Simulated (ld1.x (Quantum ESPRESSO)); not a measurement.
## LDA (PZ) PAW dataset for Ca (Z = 20), scalar-relativistic all-electron reference.

Input for ld1.x (Quantum ESPRESSO) 7.5:

```
&input
   title='Ca', zed=20., rel=1, dft='PZ', iswitch=3,
   config='[Ar] 3d0 4s0.5 4p0',
   nld=3, rlderiv=3.75, eminld=-3.0, emaxld=5.0, deld=0.02
 /
 &inputp
   pseudotype=3, lpaw=.true., tm=.true., lloc=-2, rcloc=1.55,
   nlcc=.true., new_core_ps=.true.,
   which_augfun='PSQ', rmatch_augfun_nc=.true.,
   file_pseudopw='Ca.UPF', file_wfcaegen='ae.wfc', file_wfcncgen='nc.wfc', file_beta='beta', file_chi='chi', file_wfcusgen='us.wfc'
 /
6
4S  1  0   0.50   0.00  2.00  2.70  0.0
4S  1  0   0.00   1.35  2.00  2.70  0.0
4P  2  1   0.00   0.00  2.90  3.45  0.0
4P  2  1   0.00   0.80  2.90  3.45  0.0
3D  3  2   0.00   0.00  1.60  1.90  0.0
3D  3  2   0.00   4.20  1.60  1.90  0.0
 &test
   configts(1)='3d0 4s0.5 4p0'
 /
```

Command:

```bash
ld1.x < Ca.in > Ca.out
```

Output (shortened: banner, matrices, multipoles, cross overlaps and the repeated all-electron block are left out):

```
[... start of the log left out ...]
      Core charge pseudized with two Bessel functions
      Integrated core pseudo-charge :   3.54
      Wfc-us  4S rcutus= 2.730  Estimated cut-off energy=    16.31 Ry
      Wfc-us  4S rcutus= 2.730  Estimated cut-off energy=     9.67 Ry
      Wfc-us  4P rcutus= 3.419  Estimated cut-off energy=     6.32 Ry
      Wfc-us  4P rcutus= 3.419  Estimated cut-off energy=    10.15 Ry
      Wfc-us  3D rcutus= 1.924  Estimated cut-off energy=    30.74 Ry
      Wfc-us  3D rcutus= 1.924  Estimated cut-off energy=    29.84 Ry

     Required augmentation: PSQ   radius:    3.450000

     Q pseudized with Bessel functions
     Expected ecutrho=     168.8154 due to l1=  2   l2=  2

     Estimated PAW energy =  -68.387366 Ryd

     ------------------- End of pseudopotential generation -------------------

     Computing logarithmic derivative in   3.75481

       Warning: n=1, l=0 expected 0 nodes, found 1
       Setting wfc to zero for this iteration
       (This warning will only be printed once per wavefunction)

       Zero norm: self consistency problem; state:  2 (l=  0, j=0.0)
       Zero norm: self consistency problem; state:  2 (l=  0, j=0.0)
       Zero norm: self consistency problem; state:  2 (l=  0, j=0.0)

 %%%%%%%%%%%%%%%%%%%%%%%%%%%%%%%%%%%%%%%%%%%%%%%%%%%%%%%%%%%%%%%%%%%%%%%%%%%%%%
     Error in routine run_pseudo (1):
     Errors in PS-KS equation
 %%%%%%%%%%%%%%%%%%%%%%%%%%%%%%%%%%%%%%%%%%%%%%%%%%%%%%%%%%%%%%%%%%%%%%%%%%%%%%

     stopping ...
```

The run stopped because the pseudo-atom solver did not find the valence states with the expected number of nodes, which is the usual sign of a ghost state.

The run took about 0.37 s on one core of a shared server CPU.
